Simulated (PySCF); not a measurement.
Start geometry of `C=CCBBr` from GFN2-xTB (Å):
```
atom  x, y, z in Å
C1     1.8441    0.4125    0.1120
C2     0.7405   -0.2811    0.3674
C3    -0.4491   -0.4013   -0.5628
B4    -1.7724    0.1501   -0.0136
Br5   -2.0911    0.4715    1.7883
H6     1.9340    0.9818   -0.8218
H7     2.6480    0.5137    0.8069
H8     0.6734   -0.7983    1.3060
H9    -0.1902    0.0668   -1.4981
H10   -0.5863   -1.4677   -0.7656
H11   -2.7128    0.3263   -0.7343
```

Problem. What comes out of this run: PBE0-D3(BJ)/def2-SVP geometry optimisation, gas phase (PySCF 2.14.0)?

Solution. 
```
atom  x, y, z in Å
C1     1.2079    0.2789    0.0390
C2     0.0869   -0.3922    0.3055
C3    -1.0931   -0.4891   -0.6044
B4    -2.4857   -0.0011   -0.0973
Br5   -2.8443    0.3682    1.7398
H6     1.3491    0.8125   -0.9069
H7     2.0278    0.3230    0.7602
H8    -0.0065   -0.9047    1.2704
H9    -0.8949   -0.0226   -1.5858
H10   -1.3024   -1.5544   -0.8545
H11   -3.4227    0.1202   -0.8467
```

The energy falls by 0.129 eV over 6 energy and gradient evaluations, the largest force component goes from 0.0292 to 3.2e-04 Eh/bohr, and the atoms move by 0.066 Å rms after alignment. The bond that changes most is B4–Br5 (ends: three-coordinate boron; bromine bonded to B), which lengthens by 0.050 Å. Bonds longer at the end by more than 0.005 Å: 8 of 10; shorter: 1. Among the angles that change most is B4–C3–H10, from 108.0° to 101.8°. Rotational constants go from 7647, 1482, 1296 to 7685, 1405, 1234 MHz. The orientation of the end geometry is arbitrary; only internal coordinates are fixed.

The run used 118 basis functions and 38 SCF cycles in all. On one thread, Arm Neoverse V1 (aarch64), shared host with 32 logical CPUs at a one-minute load of 16, this took 33 s of wall time and 0.50 GiB of memory at its peak.

PBE0-D3(BJ)/def2-SVP frequencies: not computed here. The numbers are those of one conformer.
